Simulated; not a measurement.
Values are calculated unless marked as measured or tabulated.
Rn39+, 47 electrons, occupied as [Kr] 4d10 4f1.

Code: a radial shooting solver on a logarithmic mesh with Libxc functionals. Model: Dirac Kohn-Sham, PBE, spin-unpolarised, spherical densities, finite nucleus; open shells fill j = l - 1/2 first; Fermi nuclear charge, rms radius 5.6915 fm.

Energy parts (hartree):
total: -22721.6410
kinetic: 27075.8673
electron-nucleus: -55015.2176
Hartree: 5575.3959
exchange-correlation: -357.6867

Orbitals (lengths in bohr, moments of r in powers of bohr; r(90%) holds 90 % of the orbital's charge):
| orbital | occ. | eigenvalue (hartree) | <1/r> | <r^2> | <r> | r(90%) |
|---|---|---|---|---|---|---|
| 1s1/2 | 2 | -3674.161 | 109.2 | 0.0003154 | 0.01505 | 0.0277 |
| 2s1/2 | 2 | -717.4127 | 27.23 | 0.004700 | 0.06254 | 0.0985 |
| 2p1/2 | 2 | -692.8082 | 27.20 | 0.003279 | 0.05104 | 0.0857 |
| 2p3/2 | 4 | -591.7705 | 21.08 | 0.004454 | 0.06046 | 0.0982 |
| 3s1/2 | 2 | -220.6210 | 10.03 | 0.03006 | 0.1618 | 0.238 |
| 3p1/2 | 2 | -209.5084 | 9.933 | 0.02716 | 0.1524 | 0.230 |
| 3p3/2 | 4 | -186.3670 | 8.336 | 0.03316 | 0.1690 | 0.253 |
| 3d3/2 | 4 | -168.3530 | 8.219 | 0.02509 | 0.1464 | 0.227 |
| 3d5/2 | 6 | -163.5079 | 7.876 | 0.02668 | 0.1514 | 0.233 |
| 4s1/2 | 2 | -92.24378 | 4.575 | 0.1276 | 0.3365 | 0.478 |
| 4p1/2 | 2 | -87.32167 | 4.490 | 0.1261 | 0.3332 | 0.479 |
| 4p3/2 | 4 | -80.44219 | 3.949 | 0.1470 | 0.3603 | 0.516 |
| 4d3/2 | 4 | -72.56573 | 3.814 | 0.1409 | 0.3506 | 0.513 |
| 4d5/2 | 6 | -71.16883 | 3.698 | 0.1468 | 0.3582 | 0.523 |
| 4f5/2 | 1 | -61.57359 | 3.501 | 0.1243 | 0.3305 | 0.494 |
| 4f7/2 | 0 | -61.17053 | 3.459 | 0.1266 | 0.3338 | 0.499 |

The highest occupied level is 4f5/2 at -1675.5 eV. For comparison, the ionisation energy in NIST's Atomic Spectra Database is 1720 eV (theoretical). In exact Kohn-Sham theory the highest level is minus the ionisation energy, but local and semilocal functionals leave it too shallow, through self-interaction and a potential that decays too fast; potentials with the right tail come closer. Summed over all electrons, <r^2> = 3.206 bohr^2, which gives a Langevin (diamagnetic) susceptibility term of -2.54 x 10^-6 cm^3/mol. The density falls to 0.001 e/bohr^3 at r = 1.01 bohr.

Beside tabulated values, note that spin-unpolarised runs miss the spin-polarisation part of the exchange energy of open shells.

The calculation behind this took 0.11 s of wall time on one thread (processor not recorded).
